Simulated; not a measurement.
Values are calculated unless marked as measured or tabulated.
All-electron atom: Lv in [Rn] 5f14 6d10 7s2 7p4 (a chosen configuration; the ground configuration is not known).

Code: a radial shooting solver on a logarithmic mesh with Libxc functionals. Model: non-relativistic Kohn-Sham, BLYP, spin-polarised, spherical densities, point nucleus; open shells are filled with parallel spins first (spin-orbit coupling, left out, can overturn this in heavy ions); relativity is left out, which matters for an element this heavy.

Energy parts (eV):
part                       energy
total                 -1210731.65
kinetic                1210576.98
electron-nucleus      -2866201.65
Hartree                 462181.93
exchange-correlation    -17288.90

Orbitals (lengths in bohr, moments of r in powers of bohr; r(max) is where P^2 peaks):
1s up: occ. 1; eigenvalue (eV) -162575.0; <r> 0.01302; <r^4> 1.286e-07; r(max) 0.008649; <r^2> 0.0002262
1s down: occ. 1; eigenvalue (eV) -162574.9; <r> 0.01302; <r^4> 1.286e-07; r(max) 0.008649; <r^2> 0.0002262
2s up: occ. 1; eigenvalue (eV) -29575.45; <r> 0.05402; <r^4> 0.00001941; r(max) 0.04651; <r^2> 0.003416
2s down: occ. 1; eigenvalue (eV) -29575.44; <r> 0.05402; <r^4> 0.00001941; r(max) 0.04651; <r^2> 0.003416
2p up: occ. 3; eigenvalue (eV) -28829.08; <r> 0.04544; <r^4> 0.00001187; r(max) 0.03590; <r^2> 0.002493
2p down: occ. 3; eigenvalue (eV) -28829.06; <r> 0.04544; <r^4> 0.00001187; r(max) 0.03590; <r^2> 0.002493
3s up: occ. 1; eigenvalue (eV) -8079.051; <r> 0.1322; <r^4> 0.0005816; r(max) 0.1240; <r^2> 0.01989
3s down: occ. 1; eigenvalue (eV) -8079.043; <r> 0.1322; <r^4> 0.0005816; r(max) 0.1240; <r^2> 0.01989
3p up: occ. 3; eigenvalue (eV) -7694.830; <r> 0.1247; <r^4> 0.0004932; r(max) 0.1156; <r^2> 0.01794
3p down: occ. 3; eigenvalue (eV) -7694.819; <r> 0.1247; <r^4> 0.0004932; r(max) 0.1156; <r^2> 0.01794
3d up: occ. 5; eigenvalue (eV) -6975.855; <r> 0.1071; <r^4> 0.0003005; r(max) 0.08927; <r^2> 0.01330
3d down: occ. 5; eigenvalue (eV) -6975.844; <r> 0.1071; <r^4> 0.0003005; r(max) 0.08927; <r^2> 0.01330
4s up: occ. 1; eigenvalue (eV) -2339.009; <r> 0.2713; <r^4> 0.009562; r(max) 0.2626; <r^2> 0.08268
4s down: occ. 1; eigenvalue (eV) -2338.994; <r> 0.2713; <r^4> 0.009562; r(max) 0.2626; <r^2> 0.08268
4p up: occ. 3; eigenvalue (eV) -2147.531; <r> 0.2679; <r^4> 0.009392; r(max) 0.2579; <r^2> 0.08118
4p down: occ. 3; eigenvalue (eV) -2147.515; <r> 0.2679; <r^4> 0.009392; r(max) 0.2579; <r^2> 0.08118
4d up: occ. 5; eigenvalue (eV) -1786.918; <r> 0.2585; <r^4> 0.008732; r(max) 0.2437; <r^2> 0.07649
4d down: occ. 5; eigenvalue (eV) -1786.903; <r> 0.2585; <r^4> 0.008732; r(max) 0.2437; <r^2> 0.07649
4f up: occ. 7; eigenvalue (eV) -1277.679; <r> 0.2367; <r^4> 0.006791; r(max) 0.1986; <r^2> 0.06419
4f down: occ. 7; eigenvalue (eV) -1277.665; <r> 0.2367; <r^4> 0.006791; r(max) 0.1986; <r^2> 0.06419
5s up: occ. 1; eigenvalue (eV) -604.3283; <r> 0.5245; <r^4> 0.1293; r(max) 0.5093; <r^2> 0.3067
5s down: occ. 1; eigenvalue (eV) -604.3010; <r> 0.5245; <r^4> 0.1293; r(max) 0.5093; <r^2> 0.3067
5p up: occ. 3; eigenvalue (eV) -518.6603; <r> 0.5349; <r^4> 0.1428; r(max) 0.5156; <r^2> 0.3203
5p down: occ. 3; eigenvalue (eV) -518.6317; <r> 0.5349; <r^4> 0.1428; r(max) 0.5156; <r^2> 0.3202
5d up: occ. 5; eigenvalue (eV) -361.9026; <r> 0.5588; <r^4> 0.1791; r(max) 0.5282; <r^2> 0.3526
5d down: occ. 5; eigenvalue (eV) -361.8706; <r> 0.5588; <r^4> 0.1791; r(max) 0.5282; <r^2> 0.3525
5f up: occ. 7; eigenvalue (eV) -157.7879; <r> 0.6162; <r^4> 0.3013; r(max) 0.5509; <r^2> 0.4368
5f down: occ. 7; eigenvalue (eV) -157.7473; <r> 0.6162; <r^4> 0.3012; r(max) 0.5509; <r^2> 0.4368
6s up: occ. 1; eigenvalue (eV) -113.7071; <r> 1.063; <r^4> 2.183; r(max) 1.002; <r^2> 1.254
6s down: occ. 1; eigenvalue (eV) -113.6311; <r> 1.063; <r^4> 2.180; r(max) 1.002; <r^2> 1.254
6p up: occ. 3; eigenvalue (eV) -83.2770; <r> 1.135; <r^4> 2.928; r(max) 1.053; <r^2> 1.437
6p down: occ. 3; eigenvalue (eV) -83.1978; <r> 1.135; <r^4> 2.917; r(max) 1.053; <r^2> 1.435
6d up: occ. 5; eigenvalue (eV) -33.5078; <r> 1.366; <r^4> 6.858; r(max) 1.201; <r^2> 2.112
6d down: occ. 5; eigenvalue (eV) -33.3604; <r> 1.361; <r^4> 6.721; r(max) 1.200; <r^2> 2.096
7s up: occ. 1; eigenvalue (eV) -11.9261; <r> 2.584; <r^4> 83.71; r(max) 2.274; <r^2> 7.486
7s down: occ. 1; eigenvalue (eV) -11.1106; <r> 2.583; <r^4> 85.24; r(max) 2.257; <r^2> 7.502
7p up: occ. 3; eigenvalue (eV) -5.6167; <r> 3.135; <r^4> 200.1; r(max) 2.643; <r^2> 11.18
7p down: occ. 1; eigenvalue (eV) -4.8092; <r> 3.199; <r^4> 228.1; r(max) 2.639; <r^2> 11.73

The highest occupied level is 7p down at -4.809 eV. The spin density at the nucleus is -0.7710 e/bohr^3 (1s -0.0619, 2s 0.0087, 3s 0.0162, 4s 0.0037, 5s 0.0096, 6s 0.0520, 7s -0.7992). The density falls to 0.001 e/bohr^3 at r = 5.07 bohr.

Time and hardware: the run behind this needed 0.4 s of wall time on one thread (processor not recorded).
